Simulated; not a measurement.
Species: Bk61+. Configuration: [Kr]. All-electron calculation, non-relativistic Kohn-Sham, PBE, spin-polarised, spherical densities, point nucleus; relativity is left out, which matters for an element this heavy. Program: a radial shooting solver on a logarithmic mesh with Libxc functionals.

Normalised radial functions P(r) = r R(r), r in bohr:

```
   r/bohr * 3d, o 4s, + 4p (the largest magnitude, 2.87, reaches the edge; | marks zero, & curves that meet)
 0.001054                             & o
  0.00134                             & o
 0.001703                             &  o
 0.002165                             &  o
 0.002753                             &   o
 0.003472                             *+  o
 0.004413                             *+   o
  0.00561                             *+   o
 0.007132                             * +   o
 0.009067                             *  +  o
  0.01153                             |*  +o
  0.01454                             |* o +
  0.01848                             |o*    +
  0.02349                           o |  *    +
  0.02986                       o     |     *  +
  0.03796                    o        |        &
  0.04788                    o        |     +      *
  0.06086                        o    |+                 *
  0.07737                       +     | o                     *
  0.09836                 +           |         o                *
    0.125                 +           |            o             *
   0.1577                        +    |       o             *
   0.2005                        o    |       +      *
   0.2548           o                 |      *           +
    0.324        o                    |  *                +
   0.4118               o             |*           +
   0.5194                       o     *    +
   0.6603                            o*+
   0.8394                             &
```

3d: eigenvalue -7630.6 eV, 0 radial nodes, <r> = 0.129 bohr, 90 % of the charge inside 0.197 bohr. 4s: eigenvalue -4201.0 eV, 3 radial nodes at r = 0.0198, 0.0733, 0.183 bohr, <r> = 0.304 bohr, 90 % of the charge inside 0.427 bohr. 4p: eigenvalue -4072.0 eV, 2 radial nodes at r = 0.0624, 0.175 bohr, <r> = 0.298 bohr, 90 % of the charge inside 0.424 bohr.

Run time: the calculation behind this took 0.13 s on one thread (processor not recorded).
